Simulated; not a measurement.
Q: Coulomb parameter of the 3d shell of the chromium ion Cr3+ in the model configuration [Ar] 3d2 4s1, as a second difference U = [E(n + 0.25) + E(n - 0.25) - 2 E(n)] / (0.25)^2 with all orbitals relaxed. "Bare": the charge of the atom changes with n. "Screened": the 4s shell takes up the change at fixed total charge, which measures U(3d,3d) + U(4s,4s) - 2 U(3d,4s). Calculated with a radial shooting solver on a logarithmic mesh with Libxc functionals: Dirac Kohn-Sham, PBE, spin-unpolarised, spherical densities, point nucleus; open shells are shared between the two j in proportion to 2j + 1. Estimate both.

A: U(bare) = 18.801 eV, U(screened by 4s) = 4.634 eV.

Time and hardware: 5 timed runs behind this needed 0.07 s of wall time each, on one thread (processor not recorded).
